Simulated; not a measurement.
GeCl3(nBu) (C4H9Cl3Ge), relaxed as a singlet with RKS PBE0-D4/def2-SVP, starting from the GFN2-xTB geometry. Force threshold 0.02 eV/Å.

Another isomer (singlet) lies 0.09 eV lower at PBE0-D4/def2-TZVP; other spin states weren't run for this one.

Start:

```xyz
17

C    -0.464   -0.614    0.531
C    -0.062    0.110   -0.745
C    -0.012    1.629   -0.563
C     1.092    2.085    0.383
Cl   -1.207   -3.624    2.056
Cl   -2.142   -3.064   -1.214
Cl    1.177   -3.486   -0.427
Ge   -0.653   -2.614    0.254
H    -1.424   -0.250    0.897
H     0.277   -0.476    1.316
H     0.917   -0.246   -1.074
H    -0.783   -0.126   -1.532
H     0.153    2.083   -1.543
H    -0.978    1.981   -0.194
H     1.149    3.170    0.395
H     0.906    1.748    1.400
H     2.055    1.695    0.060
```

Problem. Estimate the energy that the relaxation releases and the steps that it takes.

Solution. 10.7 kJ/mol, in 5 steps; 27 s on 4 threads of Arm Neoverse V1 on a shared host. No frequencies were taken in this run, so the end may be a saddle point.

Problem. Does the start keep its bonding?

Solution. By distances, no bond broke or formed. The bond that changes most is C1–Ge8, from 2.03 to 1.93 Å (atoms count from 1).

Problem. Predict the relaxed structure.

Solution. 
Cartesian coordinates in Å:
```
C -0.4678 -0.6472 0.5306
C -0.0840 0.0926 -0.7468
C 0.0012 1.6078 -0.5730
C 1.0858 2.0730 0.3865
Cl -1.1950 -3.5696 2.0664
Cl -2.1313 -2.9872 -1.2218
Cl 1.2087 -3.4042 -0.4276
Ge -0.6390 -2.5531 0.2611
H -1.4381 -0.3043 0.9276
H 0.2777 -0.5212 1.3321
H 0.8846 -0.2903 -1.1130
H -0.8210 -0.1393 -1.5336
H 0.1752 2.0559 -1.5655
H -0.9807 1.9887 -0.2401
H 1.1384 3.1714 0.4246
H 0.9083 1.7230 1.4156
H 2.0771 1.7038 0.0769
```
Bond lengths: 3 × C–C 1.52 to 1.53 Å; 3 × Cl–Ge 2.15 Å; 1 × C–Ge 1.93 Å; 9 × C–H 1.10 Å.
